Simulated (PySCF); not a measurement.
C4H7NSi, SMILES C1=C[SiH2]C=NC1. Heavy atoms are numbered as in [CH:1]1=[CH:2][SiH2:3][CH:4]=[N:5][CH2:6]1. Hydrogens are named by the atom that carries them.

The structure is a stationary point at PBE0-D3(BJ)/def2-SVP. The structure was generated by enumeration, and PubChem lists no compound with its InChIKey, so it may never have been made. Other conformers were not sampled.

Method: PBE/def2-TZVP (PySCF).

Atomic charges (e), one atom of each kind:

```
atom        meta-Löwdin    IAO
----------  -----------  -----
C1 (CH)           -0.09  -0.13
C2 (CH)      (withheld)  -0.45
Si3 (SiH2)   (withheld)   0.67
C4 (CH)      (withheld)  -0.25
N5           (withheld)  -0.23
C6 (CH2)          -0.13  -0.18
H on C1            0.12   0.15
H on C2            0.13   0.16
H on Si3          -0.09  -0.11
H on C4      (withheld)   0.14
H on C6            0.14   0.17
```

Q: Some entries are withheld; supply them. (Estimate from the structure and the level; the computed values follow.)

A: 
- C2 (CH), meta-Löwdin: -0.37
- Si3 (SiH2), meta-Löwdin: 0.52
- C4 (CH), meta-Löwdin: -0.20
- N5, meta-Löwdin: -0.20
- H on C4, meta-Löwdin: 0.12

Q: Give the Mayer and Wiberg (Löwdin basis) orders of the bonds. (The exact figures need the calculation; the answer reports its results.)

A: 
```json
[
 {"bond": "C1–C2", "Mayer": "1.92", "Wiberg": "2.04"},
 {"bond": "C2–Si3", "Mayer": "1.03", "Wiberg": "1.15"},
 {"bond": "Si3–C4", "Mayer": "0.99", "Wiberg": "1.10"},
 {"bond": "C4–N5", "Mayer": "1.92", "Wiberg": "2.30"},
 {"bond": "C1–C6", "Mayer": "0.99", "Wiberg": "1.25"},
 {"bond": "N5–C6", "Mayer": "1.08", "Wiberg": "1.39"}
]
```
